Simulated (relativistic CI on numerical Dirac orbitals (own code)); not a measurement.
**One change at a time: No100+**

Base calculation: Dirac-Coulomb-Breit CI, KLI orbitals optimised for each configuration, QED by a radiative potential, unscaled Slater integrals.

Configurations in the expansion: 1s², 1s2s, 1s2p, 1s3s, 1s3p, 1s3d, 1s4s, 1s4p, 1s4d, 1s4f, 1s5s, 1s5p, 1s5d, 1s5f, 1s5g, 1s6s, 1s6p, 1s6d, 2s². Levels of other configurations are missing.

The lowest level and the first level of each name with at least 55 % of one term (blank where a level has no safe partner in the second run):

```tsv
Level	Base (eV)	Shift (eV)
1s² ¹S0	0	0
1s2s ³S1	122580	+2
1s2p ³P°1	122714	+2
1s2p ³P°0	122894	+2
1s2s ¹S0	122927	+2
1s2p ³P°2	130063	+2
1s2p ¹P°1	130135	+2
1s3s ³S1	147645	+3
1s3p ³P°1	147675	+3
1s3p ³P°0	147720	+3
1s3s ¹S0	147736	+3
1s3p ³P°2	149869	+3
1s3d ³D2	149875	+3
1s3d ³D1	149886	+3
1s3p ¹P°1	149892	+3
1s3d ³D3	150391	+3
1s3d ¹D2	150398	+3
1s4s ³S1	156057	+3
1s4p ³P°1	156068	+3
1s4p ³P°0	156086	+3
1s4s ¹S0	156093	+3
1s4p ³P°2	156978	+3
```

At this charge energies of transitions that change n are usually good to better than 1 %, and those within a shell (Δn = 0) to a few per cent.

Question: One thing was changed in a second run, which moved the levels as shown. Which?
A. configuration mixing switched off
B. QED terms removed
C. non-relativistic limit
D. Breit term removed
E. P86 correlation estimate

Answer: E. P86 correlation estimate. A correlation estimate moves all levels of a configuration together before mixing; mixed levels move by a weighted share.

LS names give the leading component of a level, which can be under half, so a name can repeat, a term be missing and a line seem to break the LS rules.

Two timed runs behind this needed 1.5 s of wall time each, on one thread (processor not recorded).
